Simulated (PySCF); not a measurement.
A small calculation by hand: dipole moment from atomic charges

Ga(F)(OH)2(OH2) (FGaH4O3), SMILES O.[OH][Ga]([OH])[F] (of its parts, which are bonded in the computed structure), neutral, multiplicity 1. Atoms are numbered in the order given.

```xyz
9

Ga     0.1475    -0.1176    -0.1250
F      1.2340     1.2090     0.3349
O      0.6489    -1.7859     0.2433
H      1.4127    -1.8396     0.8276
O     -1.0315     0.2149    -1.4381
H     -1.1075    -0.4689    -2.1106
O     -1.2633     0.6579     1.2090
H     -1.9558     0.8757     0.5603
H     -0.8603     1.5019     1.4703
```

Coordinates come from a ωB97X-D3(BJ)/def2-SVP optimisation. The structure was generated by enumeration; whether it is a known compound was not checked. One conformer was computed; it need not be the lowest.

Charges (e) from PySCF with PBE/def2-TZVP:

```json
[
 {"atom": "Ga1", "Mulliken": "0.586", "ESP fit": "0.952"},
 {"atom": "F2", "Mulliken": "-0.385", "ESP fit": "-0.457"},
 {"atom": "O3", "Mulliken": "-0.511", "ESP fit": "-0.727"},
 {"atom": "H4", "Mulliken": "0.306", "ESP fit": "0.387"},
 {"atom": "O5", "Mulliken": "-0.560", "ESP fit": "-0.793"},
 {"atom": "H6", "Mulliken": "0.312", "ESP fit": "0.425"},
 {"atom": "O7", "Mulliken": "-0.463", "ESP fit": "-0.630"},
 {"atom": "H8", "Mulliken": "0.361", "ESP fit": "0.421"},
 {"atom": "H9", "Mulliken": "0.356", "ESP fit": "0.421"}
]
```

The dipole moment of the full density is 2.21 D.

**Question.** What dipole moment does each set of point charges give, and which comes closer to that of the density?

**Answer.** 
μ = Σ q r, and 1 e Å = 4.8032 D.
Mulliken: Σ q r = (-0.483, 0.095, 0.239) e Å, |μ| = 2.63 D.
ESP fit: Σ q r = (-0.391, 0.139, 0.208) e Å, |μ| = 2.23 D.
ESP fit comes closer in size. Point charges leave out the atoms' own dipoles (lone pairs, polarised bonds); fits to the potential absorb them, partitions of the density don't.
